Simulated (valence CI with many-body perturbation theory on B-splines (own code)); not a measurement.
Results of a calculation; reference values are marked as such.
# No²⁰⁺: what each term of the Hamiltonian does

Method: configuration interaction combined with many-body perturbation theory (CI+MBPT): four valence electrons over a frozen Dirac-Fock core [Xe] 4f14 5d10, radial functions for each j: 8 s, 8 p, 9 d, 9 f, 6 g, 3 h, 2 i, with the one-electron correlation potential Σ1, the two-electron term Σ2, the three-electron term Σ3, Breit, model QED; selected CI, second order for the rest, scaled by the run's own slope (own B-spline code, finite nucleus).

No measured spectrum was set against this ion. As an estimate, terms of the open shell hold to a few per cent of their energy, and close levels can change places; configurations with another count of f electrons can be misplaced by thousands of cm⁻¹. Core correlation moves these levels by up to 16000 cm⁻¹, and in measured spectra 5 to 20 % of such shifts remained as error; rates that hang on mixing are uncertain with them.

Each rung adds one term. CI alone is the Dirac-Coulomb CI over the frozen core; QED comes last and gives the full result, which names the levels. Energies are above (5f5/2^2 6s^2) J=4 on the same rung, in cm⁻¹.

Levels are named by their leading jj configuration (3d3/2^4 stands for four electrons in 3d with j = 3/2), which in mixed levels can hold well under half, so a name can repeat and another be missing. Letters in brackets count levels of one name in rising energy.

```
                     Level  CI alone    + Σ1    + Σ2    + Σ3  + Breit    Full
        (5f5/2^2 6s^2) J=2     10972   11047   10771   10812    10913   10928
    (5f5/2 5f7/2 6s^2) J=5     28294   29349   29802   29749    28923   29057
    (5f5/2 5f7/2 6s^2) J=4     34158   35213   36179   36205    35421   35557
    (5f5/2 5f7/2 6s^2) J=3     34976   36048   36433   36422    35689   35822
        (5f5/2^2 6s^2) J=0     43519   43763   42144   42311    42477   42510
    (5f5/2 5f7/2 6s^2) J=6     47937   49402   49234   49182    47973   48144
    (5f5/2 5f7/2 6s^2) J=2     53082   54187   53411   53459    52776   52907
    (5f5/2 5f7/2 6s^2) J=1     61792   62943   61401   61528    60958   61093
        (5f7/2^2 6s^2) J=4     65687   67832   69177   69161    67544   67806
        (5f7/2^2 6s^2) J=6     72050   73841   72776   72713    71227   71448
        (5f7/2^2 6s^2) J=2     85355   87402   87407   87471    86046   86309
    (5f5/2 6s^2 6p1/2) J=3    102745  100140  117957  117437   122903  123953
        (5f7/2^2 6s^2) J=0    121536  123635  125362  125446   124342  124600
    (5f5/2 6s^2 6p1/2) J=2    115439  112979  129743  128887   134259  135288
          (5f5/2^3 6s) J=4    150983  153579  142364  142607   139157  135608
          (5f5/2^3 6s) J=5    159455  162179  151724  151885   148296  144752
          (5f5/2^3 6s) J=1    172338  175015  163669  164020   160746  157206
    (5f7/2 6s^2 6p1/2) J=3    138915  137368  154748  154343   158974  160151
      (5f5/2^3 6s) J=2 [a]    175549  178248  167493  167917   164604  161066
(5f5/2^2 5f7/2 6s) J=6 [a]    178313  181974  171864  172101   167737  164308
    (5f7/2 6s^2 6p1/2) J=4    143252  141732  160291  159043   163556  164724
      (5f5/2^3 6s) J=2 [b]    184248  187046  175078  175455   172098  168571
(5f5/2^2 5f7/2 6s) J=5 [a]    184265  187651  177694  177748   173669  170188
          (5f5/2^3 6s) J=3    188566  191568  180130  180431   176881  173370
(5f5/2^2 5f7/2 6s) J=4 [a]    191840  195372  185044  185157   181043  177597
(5f5/2^2 5f7/2 6s) J=2 [a]    191885  195513  185157  185748   181714  178286
(5f5/2^2 5f7/2 6s) J=7 [a]    192565  196612  186423  186665   181930  178541
(5f5/2^2 5f7/2 6s) J=3 [a]    194337  197897  186965  187198   183118  179685
(5f5/2^2 5f7/2 6s) J=5 [b]    196021  199611  190101  190080   185844  182381
(5f5/2^2 5f7/2 6s) J=4 [b]    201752  205556  195229  195388   191081  187665
(5f5/2^2 5f7/2 6s) J=6 [b]    203881  207545  196812  196888   192513  189060
```

**Question.** How does the ionisation energy move along the ladder, and which term matters most?

**Answer.** CI alone 428.39, + Σ1 431.03, + Σ2 433.01, + Σ3 432.93, + Breit 432.97, + QED 433.06 eV. The largest step is Σ1, 2.64 eV. NIST lists 448 ± 22 eV (theoretical).

Cost: the calculation behind this took 7.6 min of wall time on one thread of Intel Xeon at 2.3 GHz. The host was shared with other jobs, which can slow a run.
